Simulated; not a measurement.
Po46+, configuration [Kr] 4d2. Calculated with a radial shooting solver on a logarithmic mesh with Libxc functionals: Dirac Kohn-Sham, LB94 model potential, spin-unpolarised, spherical densities, finite nucleus; open shells fill j = l - 1/2 first; Fermi nuclear charge, rms radius 5.5628 fm.

Normalised radial functions P(r) = r R(r) (large component), r in bohr:

| r | 4s1/2 | 4d3/2 |
|---|---|---|
| 0.001088 | 0.2631 | 0.0001 |
| 0.00156 | 0.3333 | 0.0003 |
| 0.002236 | 0.4126 | 0.0007 |
| 0.003205 | 0.4936 | 0.0016 |
| 0.004557 | 0.5584 | 0.0037 |
| 0.006531 | 0.5805 | 0.0087 |
| 0.009362 | 0.5125 | 0.0209 |
| 0.01342 | 0.3011 | 0.0494 |
| 0.01923 | -0.0813 | 0.1135 |
| 0.02757 | -0.5624 | 0.2472 |
| 0.03951 | -0.8840 | 0.4934 |
| 0.05664 | -0.6404 | 0.8594 |
| 0.08118 | 0.3192 | 1.2019 |
| 0.1164 | 1.2401 | 1.1229 |
| 0.1668 | 0.7291 | 0.1933 |
| 0.2371 | -1.1170 | -1.2473 |
| 0.3399 | -2.0731 | -1.9482 |
| 0.4872 | -1.1392 | -1.2205 |
| 0.6983 | -0.2058 | -0.2943 |
| 1.001 | -0.0089 | -0.0200 |

4s1/2: eigenvalue -2916.9 eV, 3 radial nodes at r = 0.0180, 0.0734, 0.194 bohr, <r> = 0.337 bohr, 90 % of the charge inside 0.478 bohr. 4d3/2: eigenvalue -2413.9 eV, 1 radial node at r = 0.175 bohr, <r> = 0.343 bohr, 90 % of the charge inside 0.501 bohr.

The calculation behind this needed 0.07 s of wall time on one thread (processor not recorded).
